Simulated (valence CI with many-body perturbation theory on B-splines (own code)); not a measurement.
# Bh LXXVII: calculated level list

Level of theory: relativistic CI+MBPT: three valence electrons over a frozen Dirac-Fock core [Ar] 3d10, radial functions for each j: 11 s, 11 p, 10 d, 8 f, 5 g, 2 h, with the one-electron correlation potential Σ1, the two-electron term Σ2, the three-electron term Σ3, Breit, model QED; selected CI, second order for the rest, scaled by the run's own slope (own B-spline code, finite nucleus).

No measured spectrum was set against this ion. As an estimate, large intervals hold to a few tenths of a per cent, small ones and those within an open d or f shell to about a per cent.

Levels 91 to 135 of 169, with energies above the lowest level, (4s^2 4p1/2) J=1/2. "Leading %" is the weight of the configuration and term that name the level; weights of strongly mixed levels are sums over their largest components and can fall short. In the jj column 3d3/2^4 stands for four electrons in 3d with j = 3/2.

```
No.  Configuration  Term     J  E (Ry)  Leading %      g  Second component                 Leading jj
 91         4s4p4f    ⁴D   7/2  176.79         27  1.158    25 % 4s4p4f ²F      4s 4p3/2 4f7/2 (73 %)
 92         4s4p4f    ²F   5/2  177.27         41  1.074    32 % 4s4p4f ²D      4s 4p3/2 4f7/2 (91 %)
 93         4s4p4f    ²D   3/2  177.98         79  0.847    12 % 4s4p4f ⁴D      4s 4p3/2 4f7/2 (93 %)
 94          4p4d²   ²P°   1/2  178.14         49  0.644    36 % 4p4d² ⁴D°       4p1/2 4d3/2^2 (99 %)
 95          4p4d²   ²D°   3/2  178.54         42  0.797    32 % 4p4d² ⁴F°       4p1/2 4d3/2^2 (99 %)
 96         4s4p4f    ²F   7/2  178.58         59  1.099    23 % 4s4p4f ²G      4s 4p3/2 4f7/2 (92 %)
 97         4s4p4f    ²G   9/2  178.63         77  1.124    16 % 4s4p4f ⁴G      4s 4p3/2 4f7/2 (98 %)
 98         4s4p4f    ²D   5/2  179.03         72  1.169    10 % 4s4p4f ⁴D      4s 4p3/2 4f7/2 (97 %)
 99          4s4d²    ⁴F   9/2  183.32         69  1.256     27 % 4s4d² ²G          4s 4d5/2^2 (95 %)
100          4s4d²    ²D   5/2  183.93         50  1.322     40 % 4s4d² ⁴P          4s 4d5/2^2 (97 %)
101          4s4d²    ²P   3/2  184.77         44  1.062     42 % 4s4d² ²D          4s 4d5/2^2 (96 %)
102          4s4d²    ²F   7/2  184.80         61  1.091     20 % 4s4d² ²G          4s 4d5/2^2 (94 %)
103          4s4d²    ²S   1/2  185.33         63  1.903     20 % 4s4d² ⁴P          4s 4d5/2^2 (98 %)
104          4p4d²   ⁴G°   7/2  186.31         44  1.003    13 % 4p4d² ²G°   4p1/2 4d3/2 4d5/2 (86 %)
105          4p4d²   ²H°   9/2  186.47         42  0.987    22 % 4p4d² ²G°   4p1/2 4d3/2 4d5/2 (72 %)
106          4p4d²   ²D°   5/2  186.55         22  1.031    19 % 4p4d² ⁴F°   4p1/2 4d3/2 4d5/2 (89 %)
107          4p4d²   ⁴D°   3/2  186.92         38  1.125    18 % 4p4d² ²D°   4p1/2 4d3/2 4d5/2 (95 %)
108          4p4d²   ⁴P°   1/2  187.16         50  1.770    28 % 4p4d² ⁴D°  4p1/2 4d3/2 4d5/2 (100 %)
109          4p²4f   ²G°   7/2  188.10         22  1.057    19 % 4p4d² ²F°   4p1/2 4p3/2 4f5/2 (50 %)
110          4p²4f   ²G°   7/2  188.21         42  0.942    36 % 4p²4f ⁴G°   4p1/2 4p3/2 4f5/2 (80 %)
111          4p²4f   ²F°   5/2  188.30         25  1.057     9 % 4p4d² ⁴D°   4p1/2 4d3/2 4d5/2 (52 %)
112          4p²4f   ⁴G°   5/2  188.41         42  0.891    22 % 4p²4f ²D°   4p1/2 4p3/2 4f5/2 (90 %)
113          4p²4f   ⁴F°   3/2  188.58         66  0.600    14 % 4p²4f ²D°   4p1/2 4p3/2 4f5/2 (93 %)
114          4p²4f   ²D°   3/2  189.09         30  1.038    14 % 4p4d² ⁴D°   4p1/2 4p3/2 4f5/2 (53 %)
115          4p²4f   ²H°   9/2  189.34         37  1.012    17 % 4p²4f ⁴G°   4p1/2 4p3/2 4f5/2 (67 %)
116          4p²4f   ²F°   5/2  189.44         27  1.063    10 % 4p4d² ⁴F°   4p1/2 4p3/2 4f5/2 (52 %)
117          4p²4f   ²D°   3/2  189.53         19  1.195    15 % 4p²4f ⁴D°   4p1/2 4d3/2 4d5/2 (54 %)
118          4p²4f   ²P°   1/2  189.65         63  0.433    34 % 4p²4f ⁴D°   4p1/2 4p3/2 4f5/2 (96 %)
119          4p²4f   ⁴D°   7/2  190.30         17  1.129    16 % 4p4d² ²F°   4p1/2 4p3/2 4f5/2 (46 %)
120          4p²4f   ⁴F°   9/2  191.68         51  1.233    33 % 4p²4f ⁴G°   4p1/2 4p3/2 4f7/2 (99 %)
121          4s²5s    ²S   1/2  191.69         99  1.991                               4s^2 5s (99 %)
122          4p²4f   ²D°   5/2  191.85         53  1.208    31 % 4p²4f ⁴D°   4p1/2 4p3/2 4f7/2 (97 %)
123          4p²4f   ⁴D°   7/2  191.95         38  1.169    30 % 4p²4f ²G°   4p1/2 4p3/2 4f7/2 (81 %)
124          4p²4f   ²H°  11/2  191.98         63  1.139    33 % 4p²4f ⁴G°   4p1/2 4p3/2 4f7/2 (96 %)
125          4p²4f   ²F°   7/2  191.99         62  1.091    12 % 4p²4f ²G°   4p1/2 4p3/2 4f7/2 (95 %)
126          4p²4f   ²G°   9/2  192.12         65  1.098    12 % 4p²4f ⁴G°   4p1/2 4p3/2 4f7/2 (88 %)
127            4p³   ²P°   3/2  192.41         48  1.299      27 % 4p³ ²D°             4p3/2^3 (95 %)
128          4p²4f   ²P°   3/2  192.85         52  1.119    35 % 4p²4f ²D°   4p1/2 4p3/2 4f7/2 (93 %)
129          4p²4f   ²F°   5/2  192.94         51  0.971    22 % 4p²4f ²D°   4p1/2 4p3/2 4f7/2 (95 %)
130         4s4d4f   ⁴H°   7/2  193.32         85  0.693   12 % 4s4d4f ²G°      4s 4d3/2 4f5/2 (99 %)
131         4s4d4f   ⁴F°   3/2  194.11         60  0.592   28 % 4s4d4f ²D°      4s 4d3/2 4f5/2 (96 %)
132         4s4d4f   ⁴H°   9/2  194.17         44  0.967   34 % 4s4d4f ²H°      4s 4d3/2 4f5/2 (94 %)
133         4s4d4f   ⁴F°   5/2  194.32         33  0.995   25 % 4s4d4f ²D°      4s 4d3/2 4f5/2 (96 %)
134         4s4d4f   ⁴G°   5/2  195.05         60  0.725   25 % 4s4d4f ²F°      4s 4d3/2 4f5/2 (96 %)
135         4s4d4f   ⁴G°   7/2  195.36         40  1.000   24 % 4s4d4f ²G°      4s 4d3/2 4f5/2 (94 %)
```

Where two levels of one J and parity lie close, their mixing, g and order are uncertain.

Cost: the calculation behind this took 2.6 min of wall time on one thread of Arm Neoverse N1. The host was shared with other jobs, which can slow a run.
